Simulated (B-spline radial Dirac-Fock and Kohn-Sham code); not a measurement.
## Am⁹⁰⁺: scattering cross sections and density moments

System: Am⁹⁰⁺, [He] 2s2 2p1.

The computed values come from a radial B-spline solver: Dirac-Fock densities.

| Property | Result |
| --- | --- |
| Sum of ⟨r⟩ | 0.1784 bohr |
| Sum of ⟨r²⟩ | 0.009907 bohr² |
| Sum of ⟨1/r⟩ | 356.54 per bohr |
| Langevin diamagnetic susceptibility | -0.00785 × 10⁻⁶ cm³/mol |
| Lamb shielding (α²/3)Σ⟨1/r⟩ | 6329 ppm |

Coherent scattering is the Thomson cross section weighted by f₀², without anomalous dispersion; incoherent scattering is Klein-Nishina weighted by S. The Lamb formula is the non-relativistic shielding expression. Electron correlation is left out. A dash stands where the photon energy is too low for the approximation behind that column; near and below the binding energies the other columns are rough too.

| hν (keV) | coherent (b) | incoherent (b) | incoherent per electron (b) |
| --- | --- | --- | --- |
| 1 | 16.63 | – | – |
| 2 | 16.62 | – | – |
| 5 | 16.59 | – | – |
| 8.0478 | 16.53 | – | – |
| 10 | 16.47 | – | – |
| 50 | 13.42 | – | – |
| 200 | 4.043 | 1.158 | 0.232 |
| 500 | 1.187 | 1.149 | 0.230 |
